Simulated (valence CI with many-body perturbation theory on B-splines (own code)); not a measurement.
**Valence orbitals of Ds³⁷⁺**

Calculated by relativistic CI+MBPT: five valence electrons over a frozen Dirac-Fock core [Xe] 4f14, radial functions for each j: 7 s, 7 p, 8 d, 6 f, 4 g, 1 h, with the one-electron correlation potential Σ1, the two-electron term Σ2, the three-electron term Σ3, Breit, model QED; selected CI, second order for the rest, scaled by the run's own slope (own B-spline code, finite nucleus).

The last digits are not significant, and no measured levels were compared; by estimate large intervals hold to a few tenths of a per cent, small ones and those within an open d or f shell to about a per cent. Excitations out of the core, of the other parity, are not computed and may begin above about 125 eV (a cautious bound); beyond it only levels of the ground parity were kept, without lifetimes.

These are the spectroscopic orbitals of the CI (the correlating ones are not listed), shaped by the core and the other valence electrons. h is the expectation value of the core's Dirac-Fock operator, without the valence repulsion; Σ1 is computed up to l = 3 at one energy for each symmetry, that of its lowest orbital but kept below the first core excitation, so for empty shells it is not the orbital's own correlation shift; Breit and QED include the response of the core.

| Orbital | h (hartree) | Σ1 (cm⁻¹) | Breit (cm⁻¹) | QED (cm⁻¹) | ⟨r⟩ (bohr) |
| --- | --- | --- | --- | --- | --- |
| 6s1/2 | -43.242 | -16133 | 8155 | 6026 | 0.7676 |
| 7s1/2 | -28.756 | -6486 | 4380 | 3262 | 1.155 |
| 8s1/2 | -20.557 | -3441 | 2578 | 1960 | 1.622 |
| 6p1/2 | -41.241 | -16161 | 12180 | 1122 | 0.7857 |
| 7p1/2 | -27.645 | -6800 | 6713 | 628 | 1.182 |
| 8p1/2 | -19.874 | -3663 | 3934 | 383 | 1.658 |
| 6p3/2 | -37.46 | -10637 | 4854 | 1189 | 0.8719 |
| 7p3/2 | -25.567 | -4977 | 2813 | 695 | 1.282 |
| 8p3/2 | -18.6 | -2815 | 2088 | 433 | 1.775 |
| 5d3/2 | -55.098 | -21665 | 9774 | -988 | 0.5342 |
| 6d3/2 | -34.384 | -10383 | 4511 | -335 | 0.8995 |
| 7d3/2 | -23.8 | -5249 | 2549 | -180 | 1.335 |
| 5d5/2 | -53.703 | -19472 | 5919 | -379 | 0.5507 |
| 6d5/2 | -33.708 | -10276 | 2875 | -77.0 | 0.9193 |
| 7d5/2 | -23.415 | -5237 | 1693 | -36.8 | 1.358 |
| 5f5/2 | -46.04 | -38276 | 2492 | -993 | 0.5710 |
| 6f5/2 | -30.018 | -11290 | 1380 | -410 | 0.9683 |
| 5f7/2 | -45.665 | -32421 | 679 | -724 | 0.5778 |
| 6f7/2 | -29.822 | -10702 | 497 | -288 | 0.9758 |
| 5g7/2 | -38.341 |  | -373 | -541 | 0.5889 |
| 5g9/2 | -38.28 |  | -1182 | -468 | 0.5913 |

Among the shells of the start configuration 5d5, Σ1 is largest in size for 5d3/2, where it is 0.18 % of h.

Lowest root of each symmetry, sizes in configuration state functions:

| J | Parity | Roots | Reference | Variational | Second order | Change by selected CI (cm⁻¹) | Change by second order (cm⁻¹) |
| --- | --- | --- | --- | --- | --- | --- | --- |
| 1/2 | even | 6 | 108 | 28000 | 529796 | -7130 | -21 |
| 3/2 | even | 8 | 193 | 29259 | 948328 | -6621 | -53 |
| 5/2 | even | 11 | 251 | 29832 | 1482185 | -6922 | -78 |
| 7/2 | even | 8 | 268 | 28166 | 1426732 | -6338 | -131 |
| 9/2 | even | 6 | 253 | 28227 | 1492378 | -6601 | -149 |
| 11/2 | even | 4 | 208 | 28132 | 1431740 | -6510 | -86 |
| 13/2 | even | 2 | 156 | 29271 | 1092070 | -6206 | -41 |
| 1/2 | odd | 5 | 48 | 31986 | 571910 | -15066 | -37 |
| 3/2 | odd | 9 | 83 | 31987 | 1100148 | -13266 | -116 |
| 5/2 | odd | 11 | 100 | 31995 | 1523486 | -15352 | -115 |
| 7/2 | odd | 11 | 99 | 31342 | 1646783 | -15445 | -216 |
| 9/2 | odd | 9 | 80 | 30976 | 1792565 | -14820 | -275 |
| 11/2 | odd | 7 | 57 | 31195 | 1626855 | -14167 | -230 |
| 13/2 | odd | 5 | 34 | 31381 | 1380645 | -14419 | -165 |
| 15/2 | odd | 2 | 17 | 30931 | 927904 | -14560 | -89 |
| 17/2 | odd | 1 | 6 | 23319 | 510508 | -13923 | -44 |

Time and hardware: the calculation behind this took 11 min of wall time on one thread of Intel Xeon at 2.3 GHz. The host was shared with other jobs, which can slow a run.
